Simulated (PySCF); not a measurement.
Order these species by their calculated properties.

Species are written as SMILES; each is one conformer at its optimised geometry, gas phase, non-relativistic unless stated. Electronic properties by PySCF.

Dipoles, sizes and rotational constants follow the conformer. The torsions of the flexible species, by atom-mapped SMILES:
- `[CH:1]#[C:2][CH2:3][Si@:4]([CH3:5])([C:6]#[N:7])[CH:8]([F:9])[F:10]`: C2–C3–Si4–C5 55°, C3–Si4–C8–F9 -170°
- `[CH3:1]/[N:2]=[CH:3]/[C@:4]([F:5])([O:6][CH3:7])[CH:8]([CH3:9])[CH3:10]`: N2–C3–C4–F5 152°, C3–C4–O6–C7 53°, C3–C4–C8–C9 69°
- `[CH3:1][O:2][c:3]1[cH:4][c:5]([Cl:6])[cH:7][c:8]([CH:9]=[O:10])[p:11]1`: C1–O2–C3–C4 0°, C7–C8–C9–O10 180°
- `[F:1][C:2]([F:3])([F:4])[S:5][C:6]([F:7])([F:8])[F:9]`: F1–C2–S5–C6 48°, C2–S5–C6–F7 -73°
- `[CH3:1][n+:2]1[cH:3][s:4][cH:5][c:6]1[C:7]([F:8])([F:9])[F:10]`: C5–C6–C7–F8 0°
- `[CH3:1][NH:2][Si@@:3]([C:4]#[N:5])([SiH2:6][C:7]#[N:8])[S:9][CH3:10]`: C1–N2–Si3–C4 -62°, N2–Si3–Si6–C7 -9°, N2–Si3–S9–C10 60°
- `[CH2:1]=[CH:2][CH2:3][CH2:4][S@@:5](=[O:6])[O-:7]`: C1–C2–C3–C4 -112°, C2–C3–C4–S5 -169°, C3–C4–S5–O6 49°

The conformers of `CN1CCN[SiH2]1`, `FC(F)(F)[C@@H]1C[SiH2]N[SiH2]1` and `CS[SiH2]OC(C)(C)CO` aren't listed.

Question: Rank by HOMO energy, lowest first (PBE0/pcSseg-1 at GFN2-xTB geometries).
A. `COc1cc(Cl)cc(C=O)p1`
B. `C#CC[Si@](C)(C#N)C(F)F`
C. `C(O)C(C)(O[SiH2]SC)C`
D. `C/N=C/[C@](F)(OC)C(C)C`
E. `FC(F)(F)[C@@H]1C[SiH2]N[SiH2]1`
F. `C[n+]1cscc1C(F)(F)F`
G. `FC(F)(F)SC(F)(F)F`
H. `C1CN([SiH2]N1)C`

Answer: F (-13.50 eV), G (-8.68 eV), B (-7.99 eV), E (-7.53 eV), D (-7.33 eV), A (-6.90 eV), C (-6.22 eV), H (-6.10 eV).

Question: Rank by dipole moment, highest first (PBE0/pcSseg-1 at GFN2-xTB geometries).
A. `C([C@@](OC)(/C=N/C)F)(C)C`
B. `FC(F)(F)SC(F)(F)F`
C. `C#CC[Si@](C)(C#N)C(F)F`
D. `COc1cc(Cl)cc(C=O)p1`

Answer: D (4.34 D), C (2.99 D), A (2.02 D), B (0.59 D).

Question: By how much do the two ends of that ranking differ?

Answer: By 3.75 D, between `COc1cc(Cl)cc(C=O)p1` and `FC(F)(F)SC(F)(F)F`.

Question: Rank by smallest rotational constant, highest first (GFN2-xTB).
A. `C([Si@@](C)(CC#C)C(F)F)#N`
B. `FC(c1[n+](csc1)C)(F)F`
C. `C=CCC[S@@](=O)[O-]`
D. `CN[Si@@](C#N)([SiH2]C#N)SC`
E. `C/N=C/[C@](F)(OC)C(C)C`
F. `COc1cc(Cl)cc(C=O)p1`

Answer: C (0.891 GHz), E (0.837 GHz), B (0.701 GHz), A (0.627 GHz), D (0.515 GHz), F (0.400 GHz).

Question: Rank by HOMO–LUMO gap, highest first (PBE0/pcSseg-1 at GFN2-xTB geometries).
A. `FC(F)(F)[C@@H]1C[SiH2]N[SiH2]1`
B. `C#CC[Si@](C)(C#N)C(F)F`
C. `CO[C@@](C(C)C)(F)/C=N/C`
D. `CN[Si@@](C#N)([SiH2]C#N)SC`
E. `COc1cc(Cl)cc(C=O)p1`

Answer: A (7.68 eV), B (7.36 eV), C (6.85 eV), D (5.85 eV), E (4.21 eV).

Timing: 10 timed runs behind this (PBE0/pcSseg-1 NMR shielding; inputs of 9 to 24 atoms) needed 18 s to 1.7 min of wall time each (median 46 s), on one thread of various Arm Neoverse and Intel Xeon processors (where recorded). Some hosts were shared, so the times are rough.
